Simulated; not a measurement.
Reactions of CH7NSeSi (`NC[Se][SiH3]`).

Calculated with an electronic-structure code (gas phase, PBE0-D4/def2-TZVP geometries, no zero-point term in ΔE). CBS: MP2 limit from def2 TZ/QZ plus the TZ coupled-cluster correction, frozen cores. This one scheme is used for every species. For Ge, Se outer-core shells are correlated without core-valence functions, which leaves a few kJ/mol of doubt a bond. Scalar relativity is left out up to krypton. Each species was taken in one conformer, which may not be the lowest.

**Question.** Order these by ΔE at CCSD(T)/CBS, lowest first. (An estimate is asked.)
A. `NC[Se][SiH3]` + `CCBO` → `CCBO[SiH3]` + `NC[SeH]`
B. `NC[Se][SiH3]` + `CBO` → `CBOCN` + `[SiH3][SeH]`
C. `NC[Se][SiH3]` + `CC(F)Cl` → `C[Se]CN` + `FC([SiH3])Cl`
D. `NC[Se][SiH3]` + `N[SiH3]` → `N[SiH2][Se][SiH3]` + CH₃NH₂
E. `NC[Se][SiH3]` + `[SH][GeH3]` → `[SiH3][S][GeH3]` + `NC[SeH]`
F. `NC[Se][SiH3]` + `C[CH2][GeH2][Cl]` → `NC[SeH]` + `C[CH2][GeH]([SiH3])[Cl]`

**Answer.** D (-115.8 kJ/mol), A (-14.0 kJ/mol), E (+6.7 kJ/mol), B (+29.6 kJ/mol), F (+51.7 kJ/mol), C (+103.2 kJ/mol).

Largest T1 diagnostic: 0.012, for `CBO`.

Wall times of runs on species here: PBE0-D4/def2-TZVP vibrational analysis (13 runs), 15 s to 4 min each. They ran on 2 to 4 threads of various AMD EPYC and Arm Neoverse processors (where recorded). Some shared hosts; development build.
